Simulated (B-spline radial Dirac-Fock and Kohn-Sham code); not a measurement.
## Auger decay of the 4p1/2 hole in No³⁺

System: nobelium as No³⁺, configuration [Rn] 5f13, inside a Watson sphere of charge -3 and radius 2 Å (a model of the Madelung potential; inside it an electron's potential energy is raised by 21.6 eV).

Calculated with an atomic code on a B-spline grid, using one-electron (LDA, Dirac) transition rates at Dirac-Fock energies. Kinetic energies are configuration averages from the vacuum level; the two-hole energies are estimated from single-hole states.

| transition | kinetic energy (eV) | width (meV) | share (%) |
| --- | --- | --- | --- |
| N2-N4N6 | – | 512 | 4.1 |
| N2-N4N7 | – | 1810 | 14.5 |
| N2-N5N6 | – | 1160 | 9.3 |
| N2-N4O1 | 207.7 | 733 | 5.9 |
| N2-N4O2 | 296.9 | 619 | 5.0 |
| N2-N5O2 | 370.4 | 505 | 4.0 |
| N2-N4O3 | 407.8 | 617 | 4.9 |
| N2-N4O5 | 556.2 | 415 | 3.3 |
| N2-N6O2 | – | 435 | 3.5 |
| N2-N7O2 | – | 654 | 5.2 |

A dash stands for an energy that rests on an unreliable hole state.

Coster-Kronig rates are the weakest part of this model and often come out 1.5 to 2.5 times too large. Super-Coster-Kronig decay this fast strains the one-particle picture, and such widths tend to come out too large. The listed channels hold 60 % of the non-radiative rate. Summed by principal shells, of 12.5 eV in all: NNO 56.3 %, NNN 32.5 %, NNP 5.6 %, NOO 4.8 %, NOP 0.7 %.
